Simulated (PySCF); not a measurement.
C₅H₆F₃O₂ (doublet state).
Structure used (GFN2-xTB), in Å, numbered top down from 1:
```
atom  x, y, z in Å
C1     1.1112    1.4384   -0.0312
C2     0.2529    0.2133   -0.3527
C3     0.8571   -1.0370    0.2574
O4     0.3115   -1.7300    1.0742
O5     2.0749   -1.2853   -0.2140
C6    -1.1788    0.3899    0.1653
F7    -1.7724    1.4362   -0.5584
C8    -1.9631   -0.8597    0.0398
F9    -1.9641   -1.5188   -1.1218
F10   -3.1535   -0.9514    0.6283
H11    2.1108    1.3079   -0.4350
H12    0.6626    2.3236   -0.4740
H13    1.1802    1.5813    1.0449
H14    0.2171    0.0763   -1.4389
H15    2.4437   -2.0871    0.1913
H16   -1.1978    0.7111    1.2135
```

The hyperfine couplings belong to this conformer and change with its torsions.

The species is `C[C@@H](C(=O)O)[C@@H](F)[C](F)F` [radical].

Method used: PySCF, UKS B3LYP, pcH-1 on C F H O, non-relativistic, mean-field spin-orbit, GIAO. One conformer (not necessarily the lowest) at the GFN2-xTB geometry, without solvent, vibrations or thermal averaging. The geometry wasn't refined by DFT: couplings that depend on bond lengths, twists or pyramidal angles can differ widely from those at the functional's own minimum. The SCF solution wasn't tested for stability.

(1) Where do the isotropic ENDOR lines of H16 and H14 fall at 332.1 mT, to first order?

(2) Which pairs are centred on the nuclear Larmor frequency, and which on half the coupling?

## Answers

(1) ν± = |νn ± a/2|, one line for each electron-spin manifold; νn = |g_N| × 7.62259 MHz/T × B.

| nuclei | isotope | g_N | νn (MHz) | a_iso (MHz) | lower line (MHz) | upper line (MHz) |
| --- | --- | --- | --- | --- | --- | --- |
| H16 | 1H | 5.5857 | 14.14 | 2.95 | 12.66 | 15.62 |
| H14 | 1H | 5.5857 | 14.14 | 1.17 | 13.55 | 14.73 |

(2) Centred on νn, since |a| < 2νn: H16 and H14. No pair has |a| > 2νn.

Couplings of abundant isotopes left out: F7 (275.8 MHz) and F9/F10 (192.0 MHz).

Time and hardware: the PySCF run behind this (16 atoms in its input) took 1.7 min (wall time) on one thread of Arm Neoverse V1, with a peak memory of 1.1 GiB. The host was shared, so the time is rough.
